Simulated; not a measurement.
Question: The mean radii <r> (bohr) of the occupied orbitals of an atom or ion are listed with their occupations. Calculated with a radial shooting solver on a logarithmic mesh with Libxc functionals: scalar-relativistic Kohn-Sham, PBEsol, spin-polarised, spherical densities, finite nucleus; Fermi nuclear charge, rms radius of each element as measured or else 0.836 A^(1/3) + 0.57 fm.

| orbital | occ. | <r> |
|---|---|---|
| 1s up | 1 | 0.01481 |
| 1s down | 1 | 0.01481 |
| 2s up | 1 | 0.06224 |
| 2s down | 1 | 0.06224 |
| 2p up | 3 | 0.05720 |
| 2p down | 3 | 0.05720 |
| 3s up | 1 | 0.1605 |
| 3s down | 1 | 0.1605 |
| 3p up | 3 | 0.1635 |
| 3p down | 3 | 0.1635 |
| 3d up | 5 | 0.1484 |
| 3d down | 5 | 0.1484 |
| 4s up | 1 | 0.3503 |
| 4s down | 1 | 0.3503 |
| 4p up | 3 | 0.3752 |
| 4p down | 3 | 0.3752 |
| 4d up | 5 | 0.3915 |
| 4d down | 5 | 0.3914 |
| 4f up | 7 | 0.3972 |
| 4f down | 7 | 0.3971 |
| 5s up | 1 | 0.7498 |
| 5s down | 1 | 0.7498 |
| 5p up | 3 | 0.8473 |
| 5p down | 3 | 0.8471 |
| 5d up | 5 | 1.033 |
| 5d down | 5 | 1.031 |
| 6s up | 1 | 1.736 |
| 6s down | 1 | 1.732 |
| 6p up | 3 | 2.142 |
| 6p down | 2 | 2.147 |

Name the element and its charge. Open shells, if any, are filled with parallel spins first.

Answer: Z = 87, francium, charge +2: Fr2+ in [Hg] 6p5. The 1s radius gives Z: for a bare nucleus <r> = (2 gamma + 1)/(2Z) with gamma = sqrt(1 - (Z/c)^2), 0.01463 bohr for Z = 87, and screening makes it slightly larger (0.01481 here). The occupations add up to 85, and the charge is Z minus that.

The calculation behind this needed 0.27 s on one thread (processor not recorded).
